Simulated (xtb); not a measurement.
Someone meant to run xtb 6.7.1 with GFN2-xTB on H3Ge (SMILES [GeH3]), doublet, at a GFN2-xTB geometry, atoms displaced at random by about 0.06 Å a coordinate.

Input for xtb:
```
$ xtb mol.xyz --gfn 2 --chrg 0 --uhf 1 --opt --alpb etther --json

# file mol.xyz
4

Ge    -0.00673880    -0.00692911     0.02097915
H     -0.80333977    -1.10872826    -0.60810048
H     -0.64496180     1.24546652    -0.53450329
H      1.37349835    -0.21136968    -0.66397989
```

What the program printed (banner, timings and long lists left out):

```
   ID    Z sym.   atoms
    1   32 Ge     1
    2    1 H      2-4

           -------------------------------------------------
          |                Calculation Setup                |
           -------------------------------------------------

########################################################################
[ERROR] Program stopped due to fatal error
-2- Could not setup defaults
-1- solv_model_loadInternalParam: solvent: 'etther' is not parametrized
########################################################################
```

**Question.** Diagnose this run.

**Answer.** The solvent name is misspelt. The program stops before any SCF cycle: `-1- solv_model_loadInternalParam: solvent: 'etther' is not parametrized`. Mend: a solvent from the ALPB list, or none as in the mended run.
```diff
-$ xtb mol.xyz --gfn 2 --chrg 0 --uhf 1 --opt --alpb etther --json
+$ xtb mol.xyz --gfn 2 --chrg 0 --uhf 1 --opt --json
```
The mended run converges to -3.38989 Eh.
